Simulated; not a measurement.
Geometry optimisation, DFT PBE, scalar-relativistic, plane waves, PAW.

The input (input.yaml):

```yaml
crystal:
  lattice:
    - [11.518769, 0.0, 0.0]
    - [3.83959, 6.650365, 0.0]
    - [0.0, 0.0, 18.868765]
  atoms:
    - { symbol: H, position: [0.1111111, 0.1666667, 0.0529976] }
    - { symbol: H, position: [0.4444444, 0.1666667, 0.0529976] }
    - { symbol: H, position: [0.7777778, 0.1666667, 0.0529976] }
    - { symbol: H, position: [0.1111111, 0.6666667, 0.0529976] }
    - { symbol: H, position: [0.4444444, 0.6666667, 0.0529976] }
    - { symbol: H, position: [0.7777778, 0.6666667, 0.0529976] }
    - { symbol: Si, position: [0.1111111, 0.1666667, 0.1324941] }
    - { symbol: Si, position: [0.4444444, 0.1666667, 0.1324941] }
    - { symbol: Si, position: [0.7777778, 0.1666667, 0.1324941] }
    - { symbol: Si, position: [0.1111111, 0.6666667, 0.1324941] }
    - { symbol: Si, position: [0.4444444, 0.6666667, 0.1324941] }
    - { symbol: Si, position: [0.7777778, 0.6666667, 0.1324941] }
    - { symbol: Si, position: [-0.1111111, 0.3333333, 0.1740312] }
    - { symbol: Si, position: [0.2222222, 0.3333333, 0.1740312] }
    - { symbol: Si, position: [0.5555556, 0.3333333, 0.1740312] }
    - { symbol: Si, position: [-0.1111111, 0.8333333, 0.1740312] }
    - { symbol: Si, position: [0.2222222, 0.8333333, 0.1740312] }
    - { symbol: Si, position: [0.5555556, 0.8333333, 0.1740312] }
    - { symbol: Si, position: [-0.1111111, 0.3333333, 0.2986423] }
    - { symbol: Si, position: [0.2222222, 0.3333333, 0.2986423] }
    - { symbol: Si, position: [0.5555556, 0.3333333, 0.2986423] }
    - { symbol: Si, position: [-0.1111111, 0.8333333, 0.2986423] }
    - { symbol: Si, position: [0.2222222, 0.8333333, 0.2986423] }
    - { symbol: Si, position: [0.5555556, 0.8333333, 0.2986423] }
    - { symbol: Si, position: [0.0, 0.0, 0.3401794] }
    - { symbol: Si, position: [0.3333333, 0.0, 0.3401794] }
    - { symbol: Si, position: [0.6666667, 0.0, 0.3401794] }
    - { symbol: Si, position: [0.0, 0.5, 0.3401794] }
    - { symbol: Si, position: [0.3333333, 0.5, 0.3401794] }
    - { symbol: Si, position: [0.6666667, 0.5, 0.3401794] }
    - { symbol: H, position: [0.6666667, 0.0, 0.417026] }
    - { symbol: H, position: [0.0, 0.5, 0.417026] }
    - { symbol: H, position: [0.3333333, 0.5, 0.417026] }
    - { symbol: H, position: [0.6666667, 0.5, 0.417026] }
    - { symbol: C, position: [0.2215608, 0.1683698, 0.4149061] }
    - { symbol: O, position: [0.2215608, 0.1683698, 0.4763833] }
basis:
  ecutwfc: 420.0
kpoints:
  mp_grid: { grid: [2, 2, 1] }
hamiltonian:
  xc: pbe
  pseudopotentials: { kind: paw, paw: { folder: soft_1 } }
scf:
  occupations: { method: gaussian, width: 0.02 }
  lower_state_search: "off"
relax:
  f_tol: 0.03
  max_steps: 60
  adjacent_minimum: "off"
  constraints: [{ sites: [0, 1, 2, 3, 4, 5, 6, 7, 8, 9, 10, 11] }]
```

Launched with:

```bash
$ dft run input.yaml --threads 2 --pin off --max-ram 5120MiB --backend cpu --events-out ev --progress --plain --runs-dir out
```

Q: Where does it end, and by what steps?

A: The forces met the threshold. The force dipped under the threshold on the way, but the program's further checks kept it going. Limits of this set-up: thin slab, slab without dipole correction, no dispersion correction for a molecule that may bind weakly. After 17 steps the energy has fallen by 1.381 eV; O36 moved furthest, 1.35 Å.

```tsv
step	energy less start (eV)	largest force component (eV/Å)	accepted
0	0.0000	1.843	yes
1	-0.5172	3.096	yes
2	-0.7564	2.857	yes
3	-0.9526	1.377	yes
4	-1.0681	0.310	yes
5	-1.1061	0.483	yes
6	-1.1378	0.605	yes
7	-1.1749	0.978	yes
8	-1.2361	1.093	yes
9	-1.3210	1.104	yes
10	-1.3589	1.264	yes
11	-1.3660	0.786	yes
12	-1.3773	0.409	yes
13	-1.3791	0.143	yes
14	-1.3795	0.110	yes
15	-1.3806	0.030	yes
16	-1.3806	0.030	yes
17	-1.3809	0.022	yes
```

```xyz
36
Lattice="11.5188 0.0000 0.0000 3.8396 6.6504 0.0000 0.0000 0.0000 18.8688" Properties=species:S:1:pos:R:3
H 1.920 1.108 1.000
H 5.759 1.108 1.000
H 9.599 1.108 1.000
H 3.840 4.434 1.000
H 7.679 4.434 1.000
H 11.519 4.434 1.000
Si 1.920 1.108 2.500
Si 5.759 1.108 2.500
Si 9.599 1.108 2.500
Si 3.840 4.434 2.500
Si 7.679 4.434 2.500
Si 11.519 4.434 2.500
Si -0.005 2.217 3.293
Si 3.839 2.215 3.256
Si 7.682 2.217 3.267
Si 1.919 5.546 3.299
Si 5.761 5.543 3.279
Si 9.599 5.541 3.249
Si 0.008 2.093 5.655
Si 3.811 2.301 5.617
Si 7.677 2.220 5.623
Si 2.036 5.591 5.667
Si 5.541 5.578 5.642
Si 9.680 5.490 5.607
Si -0.020 0.024 6.839
Si 3.803 -0.028 6.108
Si 7.728 0.000 6.392
Si 1.856 3.350 6.393
Si 5.767 3.349 6.388
Si 9.627 3.279 6.391
H 7.658 0.004 7.896
H 1.932 3.307 7.896
H 5.738 3.331 7.893
H 9.588 3.337 7.894
C 3.832 -0.018 7.960
O 3.854 -0.056 9.107
```

Whether the end is a true minimum wasn't checked by a vibrational analysis.

Run time: 4.3 min on 2 threads of Arm Neoverse V1 (shared host), peak memory 2.1 GiB.
